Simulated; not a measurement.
This triplet is an excited state, 1.69 eV above the relaxed singlet at the level frozen-core CCSD(T)/cc-pVDZ // PBE0-D3(BJ)/def2-TZVP.

These are the program with PBE0-D3(BJ)/def2-TZVP values and carry that method's errors. No frequencies were computed at this level.

Input:
```yaml
crystal:
  periodic: [false, false, false]
  atoms:
    - { symbol: N, position_ang: [1.40608, -0.099838, 0.234314] }
    - { symbol: Ge, position_ang: [0.377542, 0.951006, -0.813732] }
    - { symbol: C, position_ang: [-1.437315, 0.28218, -0.299069] }
    - { symbol: O, position_ang: [-1.506425, -0.618272, 0.535882] }
    - { symbol: H, position_ang: [1.024733, -0.794311, 0.858272] }
    - { symbol: H, position_ang: [2.411575, -0.089148, 0.281234] }
    - { symbol: H, position_ang: [-2.276189, 0.759162, -0.796902] }
basis:
  gaussian: { orbitals: def2-tzvp }
hamiltonian:
  xc: pbe0
  dispersion: d3bj
relax:
  max_steps: 150
magnetization:
  spin_polarized: true
  initial_magnetization: 2
```

Output:

```
Functional definition: PBE0
1019 factors; their error is unknown
mean field evaluation 1: about -61114.9595 eV, gradient 5.6e1 eV
mean field evaluation 2: about -61042.3539 eV, gradient 1.3e2 eV
mean field evaluation 4: about -61126.9635 eV, gradient 2.0e1 eV
mean field evaluation 8: about -61128.4087 eV, gradient 3.0e-1 eV
mean field evaluation 16: about -61128.6896 eV, gradient 2.8e-3 eV
mean field -61128.68961571 eV, -2246.4379088635 hartree, gradient 1.7e-5 eV, S^2 2.009471; 2 other end points of the search recorded, 0 dependent functions left out
reference -61128.68964035 eV, -2246.4379097690 hartree; 29, 27 occupied and 130, 132 virtual orbitals, 1019 factors
relax step   1: F+E_penalty+E_count = -61128.81101890 eV  Δ(F+E_penalty+E_count) = +0.000e0 eV  max|allowed force component| = 7.341e-1 eV/Å  Δτ_max = 0.0000 Å  (54 SCF iters, accepted)
these checks for a lower state are left out or cut short: starts, cluster_reference, orbital_swaps, neighbouring_geometries, increment
1019 factors; their error is unknown
mean field evaluation 32: about -61128.4264 eV, gradient 3.4e-2 eV
mean field -61128.70602049 eV, -2246.4385117280 hartree, gradient 3.9e-5 eV, S^2 2.009223; 0 other end points of the search recorded, 0 dependent functions left out
reference -61128.70604537 eV, -2246.4385126424 hartree; 29, 27 occupied and 130, 132 virtual orbitals, 1019 factors
relax step   2: F+E_penalty+E_count = -61128.82663760 eV  Δ(F+E_penalty+E_count) = -1.562e-2 eV  max|allowed force component| = 3.151e-1 eV/Å  Δτ_max = 0.0525 Å  (44 SCF iters, accepted)
these checks for a lower state are left out or cut short: starts, cluster_reference, orbital_swaps, neighbouring_geometries, increment
1019 factors; their error is unknown
mean field -61128.70008557 eV, -2246.4382936237 hartree, gradient 1.4e-5 eV, S^2 2.009118; 0 other end points of the search recorded, 0 dependent functions left out
reference -61128.70011060 eV, -2246.4382945435 hartree; 29, 27 occupied and 130, 132 virtual orbitals, 1019 factors
relax step   3: F+E_penalty+E_count = -61128.82058477 eV  Δ(F+E_penalty+E_count) = +6.053e-3 eV  max|allowed force component| = 2.774e-1 eV/Å  Δτ_max = 0.0454 Å  (42 SCF iters, rejected (line search))
these checks for a lower state are left out or cut short: starts, cluster_reference, orbital_swaps, neighbouring_geometries, increment
1019 factors; their error is unknown
mean field -61128.71094855 eV, -2246.4386928306 hartree, gradient 2.6e-5 eV, S^2 2.009129; 0 other end points of the search recorded, 0 dependent functions left out
reference -61128.71097346 eV, -2246.4386937461 hartree; 29, 27 occupied and 130, 132 virtual orbitals, 1019 factors
relax step   4: F+E_penalty+E_count = -61128.83175409 eV  Δ(F+E_penalty+E_count) = -5.116e-3 eV  max|allowed force component| = 6.833e-2 eV/Å  Δτ_max = 0.0226 Å  (45 SCF iters, accepted)
these checks for a lower state are left out or cut short: starts, cluster_reference, orbital_swaps, neighbouring_geometries, increment
1019 factors; their error is unknown
mean field -61128.71126122 eV, -2246.4387043213 hartree, gradient 1.0e-5 eV, S^2 2.009149; 0 other end points of the search recorded, 0 dependent functions left out
reference -61128.71128613 eV, -2246.4387052368 hartree; 29, 27 occupied and 130, 132 virtual orbitals, 1019 factors
relax step   5: F+E_penalty+E_count = -61128.83194927 eV  Δ(F+E_penalty+E_count) = -1.952e-4 eV  max|allowed force component| = 1.672e-2 eV/Å  Δτ_max = 0.0108 Å  (46 SCF iters, accepted)
these checks for a lower state are left out or cut short: starts, cluster_reference, orbital_swaps, neighbouring_geometries, increment
1019 factors; their error is unknown
mean field evaluation 64: about -61128.7113 eV, gradient 1.6e-5 eV
mean field -61128.71126893 eV, -2246.4387046045 hartree, gradient 1.6e-5 eV, S^2 2.009148; 0 other end points of the search recorded, 0 dependent functions left out
reference -61128.71129384 eV, -2246.4387055199 hartree; 29, 27 occupied and 130, 132 virtual orbitals, 1019 factors
relax step   6: F+E_penalty+E_count = -61128.83196122 eV  Δ(F+E_penalty+E_count) = -1.195e-5 eV  max|allowed force component| = 3.381e-3 eV/Å  Δτ_max = 0.0014 Å  (33 SCF iters, accepted)
1019 factors; their error is unknown
mean field evaluation 96: about -61127.5466 eV, gradient 4.9e0 eV
mean field -61128.71126893 eV, -2246.4387046045 hartree, gradient 1.8e-5 eV, S^2 2.009148; 3 other end points of the search recorded, 0 dependent functions left out
reference -61128.71129384 eV, -2246.4387055199 hartree; 29, 27 occupied and 130, 132 virtual orbitals, 1019 factors
Total energy: -61128.83198613 eV, -2246.4431408798 hartree
Atom 0 at     1.428375    -0.121639     0.253138 Å, force     0.000218    -0.000018     0.000125 eV/Å
Atom 1 at     0.366682     0.924574    -0.789198 Å, force     0.003381     0.000723    -0.000468 eV/Å
Atom 2 at    -1.458034     0.284040    -0.302697 Å, force    -0.002232    -0.001325     0.001142 eV/Å
Atom 3 at    -1.550890    -0.604352     0.521604 Å, force     0.000022     0.002216    -0.002105 eV/Å
Atom 4 at     1.074350    -0.820778     0.884968 Å, force     0.000080    -0.000162     0.000165 eV/Å
Atom 5 at     2.430865    -0.050255     0.248598 Å, force    -0.000347    -0.000067    -0.000041 eV/Å
Atom 6 at    -2.291346     0.779190    -0.816414 Å, force    -0.001122    -0.001367     0.001182 eV/Å
Dipole moment:     0.232709     0.153230    -0.128572 e Å
```

Cost: very roughly 50 core-seconds.
